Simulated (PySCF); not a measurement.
Intended: CH$_{2}$I, charge +1, singlet, at a GFN2-xTB geometry (a state made from the parent by changing its charge) (core potentials on I), HF/def2-SVP, TDA (PySCF).

The PySCF input:
```python
from pyscf import gto, scf, tdscf

mol = gto.Mole()
mol.atom = '''
    C    -1.700348    0.012040   -0.011793
    I     0.277384   -0.001964    0.001924
    H    -2.242784    0.959716   -0.040382
    H    -2.256494   -0.927857    0.009178
'''
mol.basis = 'def2-svp'
mol.ecp = {'I': 'def2-svp'}
mol.charge = 1
mol.spin = 0
mol.verbose = 4
mol.build()

mf = scf.RHF(mol)
mf.kernel()
td = mf.TDA()
td.nstate = 5
td.kernel()
td.analyze(verbose=3)
```

It wrote (shortened):

```
PySCF version 2.14.0

[INPUT] verbose = 4
[INPUT] num. atoms = 4
[INPUT] num. electrons = 32
[INPUT] charge = 1
[INPUT] spin (= nelec alpha-beta = 2S) = 0
[INPUT] symmetry False subgroup None
[INPUT] Mole.unit = angstrom
[INPUT] Symbol           X                Y                Z      unit          X                Y                Z       unit  Magmom
[INPUT]  1 C     -1.700348000000   0.012040000000  -0.011793000000 AA   -3.213192036452   0.022752302540  -0.022285540187 Bohr   0.0
[INPUT]  2 I      0.277384000000  -0.001964000000   0.001924000000 AA    0.524179791336  -0.003711422109   0.003635833064 Bohr   0.0
[INPUT]  3 H     -2.242784000000   0.959716000000  -0.040382000000 AA   -4.238247516557   1.813600397363  -0.076310920362 Bohr   0.0
[INPUT]  4 H     -2.256494000000  -0.927857000000   0.009178000000 AA   -4.264155661724  -1.753395612761   0.017343906371 Bohr   0.0

nuclear repulsion = 56.0346479051946
number of shells = 22
number of NR pGTOs = 99
number of NR cGTOs = 50
basis = def2-svp
ecp = {'I': 'def2-svp'}

******** <class 'pyscf.scf.hf.RHF'> ********
method = RHF
initial guess = minao
damping factor = 0
level_shift factor = 0
DIIS = <class 'pyscf.scf.diis.CDIIS'>
diis_start_cycle = 1
diis_space = 8
diis_damp = 0
SCF conv_tol = 1e-09
SCF conv_tol_grad = None
SCF max_cycles = 50
direct_scf = True
direct_scf_tol = 1e-13
Set gradient conv threshold to 3.16228e-05
Initial guess from minao.
init E= -303.664333772377
  HOMO = -0.85892167997611  LUMO = -0.569915691901129  gap/eV = 7.86425
cycle= 1 E= -334.082125288078  delta_E= -30.4  |g|=  2.3  |ddm|=  7.5
  HOMO = -0.332523630501189  LUMO = -0.284273255415716  gap/eV = 1.31296
cycle= 2 E= -334.220205572042  delta_E= -0.138  |g|= 1.88  |ddm|= 5.04
  HOMO = -0.53751632064939  LUMO = -0.234289397636099  gap/eV = 8.25122
cycle= 3 E= -335.206482065484  delta_E= -0.986  |g|= 0.491  |ddm|= 2.48
  HOMO = -0.626144783780079  LUMO = -0.299869912988912  gap/eV = 8.87839
cycle= 4 E= -335.286519817339  delta_E= -0.08  |g|= 0.0737  |ddm|= 0.511
  HOMO = -0.622210174877543  LUMO = -0.250934640767447  gap/eV = 10.10292
cycle= 5 E= -335.290045630001  delta_E= -0.00353  |g|= 0.0283  |ddm|= 0.137
  HOMO = -0.622403848248716  LUMO = -0.249645630246722  gap/eV = 10.14327
cycle= 6 E= -335.290952131305  delta_E= -0.000907  |g|= 0.0138  |ddm|= 0.0693
  HOMO = -0.620333897370347  LUMO = -0.248951894104056  gap/eV = 10.10582
cycle= 7 E= -335.291241694412  delta_E= -0.00029  |g|= 0.00679  |ddm|= 0.0489
  HOMO = -0.61927301738101  LUMO = -0.248262354152123  gap/eV = 10.09571
cycle= 8 E= -335.291308532284  delta_E= -6.68e-05  |g|= 0.000679  |ddm|= 0.0345
  HOMO = -0.619234152987321  LUMO = -0.248259680099414  gap/eV = 10.09473
cycle= 9 E= -335.291309057733  delta_E= -5.25e-07  |g|= 0.000122  |ddm|= 0.00263
  HOMO = -0.619199631320292  LUMO = -0.248258750157998  gap/eV = 10.09382
cycle= 10 E= -335.291309068867  delta_E= -1.11e-08  |g|= 2.95e-05  |ddm|= 0.000344
  HOMO = -0.619198923106252  LUMO = -0.248260918153752  gap/eV = 10.09374
cycle= 11 E= -335.291309069304  delta_E= -4.37e-10  |g|= 4.65e-06  |ddm|= 6.24e-05
  HOMO = -0.619198081724617  LUMO = -0.248261167206639  gap/eV = 10.09371
Extra cycle  E= -335.291309069314  delta_E= -9.89e-12  |g|= 1.84e-06  |ddm|= 9.26e-06
converged SCF energy = -335.291309069314
<class 'pyscf.tdscf.rhf.TDA'> does not have attributes  nstate

******** <class 'pyscf.tdscf.rhf.TDA'> for <class 'pyscf.scf.hf.RHF'> ********
nstates = 3 singlet
deg_eia_thresh = 1.000e-03
wfnsym = None
conv_tol = 1e-05
eigh lindep = 1e-12
eigh level_shift = 0
eigh max_cycle = 100

Excitation energies (eV)
[3.20261992 5.26968458 6.31289968]

** Singlet excitation energies and oscillator strengths **
Excited State   1:      3.20262 eV    387.13 nm  f=0.0000
Excited State   2:      5.26968 eV    235.28 nm  f=0.2233
Excited State   3:      6.31290 eV    196.40 nm  f=0.0071
```

Task: Diagnose this run.

Result: td.nstate is no attribute, so the default of three states ran. The run ends without an error and gives excitation energies of 3.20, 5.27, 6.31 eV, where the correct input gives 3.20, 5.27, 5.81, 6.31, 7.01 eV. The three are not the lowest three: with so few roots the iterative solver missed the state at 5.81 eV, so its "state 3" is the fourth of the five-state run. Mend: td.nstates.
```diff
 td = mf.TDA()
-td.nstate = 5
+td.nstates = 5
 td.kernel()
```
